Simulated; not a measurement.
Cost and result up the ladder for Si(vinyl)(OAc)3 (C8H12O6Si) (27 atoms). The state is a singlet with charge 0. Geometry: PBE-D4/def2-SVP.

```xyz
27

Si    0.1492   -0.5251   -0.1872
C     0.3919   -2.3353    0.0728
C    -0.6253   -3.1652    0.3792
H     1.4198   -2.7249   -0.0240
H    -1.6590   -2.7964    0.4847
H    -0.4641   -4.2450    0.5406
O     0.6661    0.0389   -1.7188
C     1.9640   -0.1607   -2.0821
C     2.2764    0.4492   -3.4226
O     2.7490   -0.7659   -1.3748
H     3.3240    0.2400   -3.6985
H     2.1035    1.5433   -3.3805
H     1.5865    0.0462   -4.1904
O     0.9883    0.4805    0.9036
C     0.5216    0.6302    2.1766
C     1.2912    1.6777    2.9333
O    -0.4228   -0.0103    2.5998
H     0.9812    1.6856    3.9923
H     1.0809    2.6648    2.4731
H     2.3803    1.5010    2.8415
O    -1.5270   -0.2588   -0.2073
C    -2.1207    0.9530    0.0236
C    -3.6146    0.8118    0.1528
O    -1.4920    1.9857    0.1230
H    -4.0851    1.8083    0.2102
H    -3.8381    0.2392    1.0761
H    -4.0250    0.2326   -0.6971
```

The program on 4 threads of Arm Neoverse V2 on a shared host. Times are rough, and most runs start from the orbitals of an earlier one. PBE0-D4/def2-TZVP serves as the yardstick here, not as an exact answer. Differences are given only for rows in sets of like size (and for xTB, whose basis is part of the method), since another set adds its own error. Binding counts from free atoms at the same level (Si triplet, C triplet, H doublet, O triplet; other spins of the atoms weren't run), without zero-point energy or a counterpoise term.

Correlated methods freeze 19 core orbitals. The rows differ in basis, and correlated rows in double-zeta sets carry the largest basis error.

Correlated methods converge slowly with the basis, most of all in double-zeta sets.

| level | functions | wall time | binding energy per atom (eV) | difference from PBE0-D4/def2-TZVP (eV) | remarks |
| --- | --- | --- | --- | --- | --- |
| PBE-D4/def2-SVP | 274 | 5.5 s | 4.88 | – | – |
| PBE0-D4/def2-SVP | 274 | 11 s | 4.74 | – | – |
| MP2/def2-SVP | 274 | 11 s | 4.56 | – | restricted SCF unstable |
| PBE-D4/def2-TZVP (with forces) | 543 | 13 s | 4.82 | 0.14 | – |
| r2SCAN-D4/def2-TZVP | 543 | 22 s | 4.69 | 0.01 | – |
| PBE0-D4/def2-TZVP | 543 | 30 s | 4.69 | 0.00 | – |
